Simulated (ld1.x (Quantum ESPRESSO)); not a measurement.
**Logarithmic derivatives: Am, TM**

* Element: Am
* Generator: ld1.x (Quantum ESPRESSO) 7.5
* Type: norm-conserving Troullier–Martins (Kleinman–Bylander form)
* Functional: LDA (PZ)
* Relativity: scalar-relativistic
* Frozen core: [Xe] 4f14 5d10 6s2
* Valence charge: 15
* Reference configuration: 5f7 6p6 6d0 7s0 7p0 (charge +2)
* Partial waves: 7s (bound, empty): rc 3.10 bohr; 6p (bound): rc 2.70 bohr; 5f (bound): rc 1.25 bohr; 6d (bound, empty): rc 3.70 bohr
* Local potential: the d channel
* Core correction: a·sin(br)/r model core, default radius (core density twice the valence density)

The phase is arctan(r·u′/u) with u = r·R(r), unwrapped; energies in Ry, scanned from -5 to 5 Ry. A pole is an energy at which the radial function vanishes at the test radius. The pseudo phase is shifted by a multiple of π to meet the all-electron one at the reference energy, and phase errors are pseudo minus all-electron; the curves can meet again beyond the range given. Levels narrower than the energy grid can be missing from the lists of poles. n/a: not evaluated, since a narrow level or a reset projector energy made the automatic matching unsafe.

| channel | radius (bohr) | reference energy (Ry) | poles, all-electron | poles, pseudo | unbroken range about the reference energy with phases within 0.05 rad | phase error 1 Ry above the reference energy (rad) |
| --- | --- | --- | --- | --- | --- | --- |
| s | 4.01 | -1.10 | -0.50, 3.41 | -1.47, -0.49, 2.78 | n/a | n/a |
| p | 4.01 | -2.70 | -2.68, 0.50, 4.79 | -2.68, 0.37, 4.09 | below -0.9 | -0.001 |
| d | 4.01 | -0.98 | -0.76, 2.14 | -0.76, 2.06 | below 3.3 | -0.002 |
| f | 4.01 | -1.20 | -1.18, 1.11, 4.58 | -1.18, 1.21 | below -0.1 | +0.029 |

Note: ghost state, extra bound levels that the all-electron valence spectrum of the same l lacks: s at -20.1 eV. A true bound ghost makes a file unfit for plane-wave use.

Phases in the f channel:

```
E (Ry)  all-electron  pseudo
 -5.00         1.454   1.454
 -4.48         1.447   1.447
 -3.96         1.438   1.438
 -3.44         1.427   1.427
 -2.92         1.413   1.413
 -2.40         1.393   1.393
 -1.88         1.363   1.363
 -1.36         1.286   1.287
 -0.84        -1.880  -1.878
 -0.32        -2.175  -2.161
  0.20        -3.970  -3.887
  0.72        -4.591  -4.567
  1.24        -4.740  -4.718
  1.76        -4.855  -4.815
  2.28        -5.106  -4.954
  2.80        -7.039  -5.576
  3.32        -7.660  -7.438
  3.84        -7.777  -7.699
  4.36        -7.835  -7.783
  4.88        -7.878  -7.830
```

The phases are scanned on a grid, which can step over a narrow ghost, so a range of agreement may be shorter than given.

The calculation behind this took 3.1 s on one thread (processor not recorded).
